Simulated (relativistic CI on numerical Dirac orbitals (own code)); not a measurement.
One change at a time: Fm83+

Base calculation: Dirac-Coulomb-Breit CI, separate exchange-only KLI orbitals for each configuration, model QED (radiative potential, 1s self-energy scaled to tabulated hydrogen-like ionisation energies), unscaled Slater integrals.

Configurations in the expansion (outside the closed core [Ne]): 3s2 3p5, 3s2 3p4 3d, 3s 3p6, 3s 3p5 3d, 3s 3p4 3d2, 3p6 3d, 3s2 3p3 3d 4p, 3s2 3p4 4s, 3s 3p4 3d 4s, 3s2 3p4 4p, 3p6 4s, 3s2 3p4 4d, 3s2 3p3 3d 4s, 3s2 3p2 3d2 4s, 3s 3p3 3d2 4s, 3s2 3p2 3d 4s2, 3s2 3p2 3d 4s 4p, 3s2 3p2 3d 4s 4d. Double excitations out of closed p, d and f shells are left out; levels of such configurations are missing from the list, as are those of other unlisted configurations, and high levels can miss mixing partners.

Variants: (1) configuration mixing switched off; (2) Breit term removed. Shifts of the energy above 3s2 3p5 2P°_3/2, in eV, for the lowest level and the first level of each name with at least 55 % of one term (blank where a level changes its place among those of its configuration and J or its character, or is not in the variant):

| Level | Base | Δ(1) | Δ(2) |
| --- | --- | --- | --- |
| 3s2 3p5 2P°_3/2 | 0.00 | 0.00 | 0.00 |
| 3s2 3p4 3d 4F_9/2 | 666.73 | +0.59 | +11.90 |
| 3s2 3p4 3d 2P_1/2 | 681.51 | +3.24 | +9.49 |
| 3s2 3p4 3d 2D_5/2 | 711.31 | +1.05 | +8.75 |
| 3s2 3p5 2P°_1/2 | 1574.57 | +1.54 | +14.92 |
| 3s 3p6 2S_1/2 | 1880.26 | +49.19 | +7.71 |
| 3s2 3p4 3d 4D_1/2 | 1905.12 | -2.86 | +16.87 |
| 3s2 3p4 3d 2G_7/2 | 1926.89 | +1.46 | +22.05 |
| 3s 3p5 3d 4P°_1/2 | 2236.25 | -1.72 | +4.38 |
| 3s2 3p4 3d 2G_9/2 | 2244.75 | +1.75 | +28.25 |
| 3s 3p5 3d 2P°_1/2 | 2310.34 | -3.14 | +4.90 |
| 3s 3p5 3d 2F°_5/2 | 2311.77 | -1.72 | +6.42 |
| 3s 3p5 3d 2D°_3/2 | 2317.27 | -1.74 | +5.37 |
| 3s 3p5 3d 4F°_9/2 | 2557.11 | -1.74 | +14.49 |
| 3s 3p5 3d 4D°_7/2 | 2586.52 | -1.72 | +12.68 |
| 3s 3p4 3d2 4F_3/2 | 2641.36 | -2.00 | +7.25 |
| 3s 3p5 3d 2P°_3/2 | 2666.78 | -2.59 | +11.67 |

At this charge energies of transitions that change n are usually good to better than 1 %, and those within a shell (Δn = 0) to a few per cent.

Ionisation energy from the two ground configurations alone: base 12023.4 eV; Breit term removed 12040.9 eV. The NIST ASD value (theoretical) is 12020 eV.

LS names give the leading component of a level, which can be under half, so a name can repeat, a term be missing and a line seem to break the LS rules.

Timing: 3 timed runs behind this took 0.7 to 0.87 s of wall time each, on one thread of Intel Xeon 6975P-C (Granite Rapids). The hosts were shared with other jobs, which can slow a run.
